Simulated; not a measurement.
Cd V, 44 electrons, occupied as [Ar] 3d10 4s1.5 4p6 4d8 5p0.5 (fractional occupations, a model configuration).

Calculated with a radial shooting solver on a logarithmic mesh with Libxc functionals: Dirac Kohn-Sham, BLYP, spin-unpolarised, spherical densities, finite nucleus; open shells fill j = l - 1/2 first; Fermi nuclear charge, rms radius 4.6087 fm.

Energy parts (hartree):
| part | energy |
|---|---|
| total | -5589.88631 |
| kinetic | 5861.81144 |
| electron-nucleus | -13466.76994 |
| Hartree | 2168.29858 |
| exchange-correlation | -153.22639 |

Orbitals (lengths in bohr, moments of r in powers of bohr):
orbital,occ.,eigenvalue (hartree),<r^2>,small-component weight
1s1/2,2,-976.5830,0.001250,3.10e-02
2s1/2,2,-146.8646,0.02037,6.51e-03
2p1/2,2,-136.8970,0.01519,6.53e-03
2p3/2,4,-129.8201,0.01651,6.25e-03
3s1/2,2,-29.17541,0.1468,1.85e-03
3p1/2,2,-25.18036,0.1419,1.79e-03
3p3/2,4,-23.91570,0.1508,1.72e-03
3d3/2,4,-16.84156,0.1316,1.60e-03
3d5/2,6,-16.58439,0.1342,1.58e-03
4s1/2,1.5,-6.01408,0.8498,4.93e-04
4p1/2,2,-4.71154,0.9612,4.39e-04
4p3/2,4,-4.48573,1.020,4.18e-04
4d3/2,4,-2.44237,1.488,2.94e-04
4d5/2,4,-2.41054,1.518,2.89e-04
4f5/2,0,-0.72043,8.713,5.21e-05
4f7/2,0,-0.71997,8.736,5.18e-05
5s1/2,0,-1.68970,4.949,1.04e-04
5p1/2,0.5,-1.36540,6.243,8.48e-05
5p3/2,0,-1.33127,6.541,8.18e-05

The highest occupied level is 5p1/2 at -37.155 eV. The configuration is held as typed, so some empty levels lie below it. The electron density at the nucleus is 1.594e+05 e/bohr^3.

Run time: the calculation behind this took 0.15 s of wall time on one thread (processor not recorded).
